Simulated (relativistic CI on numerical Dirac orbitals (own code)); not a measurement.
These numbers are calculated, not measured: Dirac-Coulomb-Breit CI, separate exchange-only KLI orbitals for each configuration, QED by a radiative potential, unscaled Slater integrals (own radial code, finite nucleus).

The strongest absorption lines from the ground level of an ion, among the configurations computed and to levels below about 4030 eV (vacuum wavelength in nm, gf): 0.70806 (1.2), 0.71524 (1), 0.71763 (1.5), 0.73837 (0.047), 0.75961 (0.18), 1.8460 (0.94), 1.8639 (0.48), 1.9819 (0.069).

Question: Which ion is it?
A. Rf LXXXVIII
B. Th LXXIV
C. Bk LXXXI
D. Bk LXXXIII

Answer: C. Bk LXXXI has 17 electrons and the ground level 3s2 3p5 2P°_3/2; the strongest line goes to 3s2 3p4 3d 2D_5/2. The pattern of lines fixes the number of electrons, and along that sequence the line energies rise steadily with the charge (about as its square where n changes within one kind of shell, about linearly where n is kept but much faster in heavy ions where fine structure, which grows about as Z⁴, sets the gap, and irregularly where shells cross), which fixes Z. Configurations outside the model, such as inner-shell arrays, can give stronger lines. At this charge energies of transitions that change n are usually good to better than 1 %, and those within a shell (Δn = 0) to a few per cent.

LS names give the leading component of a level, which can be under half, so a name can repeat, a term be missing and a line seem to break the LS rules.

The run behind this took 2 s of wall time on one thread of Arm Neoverse N1. The host was shared with other jobs.
